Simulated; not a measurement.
`[Li][O][Si](C)(C)C` + HCl → `C[Si](C)(C)Cl` + `[Li][OH]`  (ligand exchange at the Si–O bond)

Program: an electronic-structure code. Geometries: PBE0-D4/def2-TZVP. ΔE: electronic, gas phase. CCSD(T)/CBS is the MP2 limit (def2-TZVPP, def2-QZVPP) plus CCSD(T) − MP2 in def2-TZVPP, frozen cores. This one scheme is used for every species. For Li outer-core shells are correlated without core-valence functions, which leaves a few kJ/mol of doubt a bond. One conformer a species, not always the lowest.

```
             species  CCSD(T)/CBS(def2) energy (Eh)
`[Li][O][Si](C)(C)C`                     -491.47794
                 HCl                     -460.38127
     `C[Si](C)(C)Cl`                     -868.53638
          `[Li][OH]`                      -83.31445
```

(1) Work out ΔE.

(2) What do rigid-rotor, harmonic-oscillator terms from PBE0-D4/def2-TZVP frequencies (298.15 K, 1 bar) make of the CCSD(T)/CBS value? (Estimate.)

Largest T1 diagnostic among the species: 0.013.

## Answers

(1) ΔE = (-868.53638) + (-83.31445) − (-491.47794) − (-460.38127) = 0.00838 Eh = +22.0 kJ/mol.

(2) Computed: ΔZPE = +8.9 kJ/mol, ΔH = +29.5 kJ/mol, ΔS = -1 J/(mol·K), ΔG = +29.8 kJ/mol.

At CCSD(T), def2-SVP lies +13.8 kJ/mol from the extrapolated value and def2-TZVPP +7.6 kJ/mol. From BLYP to BHLYP (50 % exact exchange), in def2-TZVPP and without D4, ΔE moves by +5.9 kJ/mol.

Wall times of runs on species here (2 to 15 atoms): CCSD(T)/def2-QZVPP single point (2 runs), 0.95 to 3.2 s each on 2 threads; PBE0-D4/def2-TZVP vibrational analysis (4 runs), 1.5 s to 4.7 min each on 2 to 4 threads, plus one NVIDIA H100 GPU for one of the runs. They ran on AMD EPYC 7R13 or Arm Neoverse V1 (where recorded). Some hosts and some GPUs were shared with other jobs. The program was a development build.
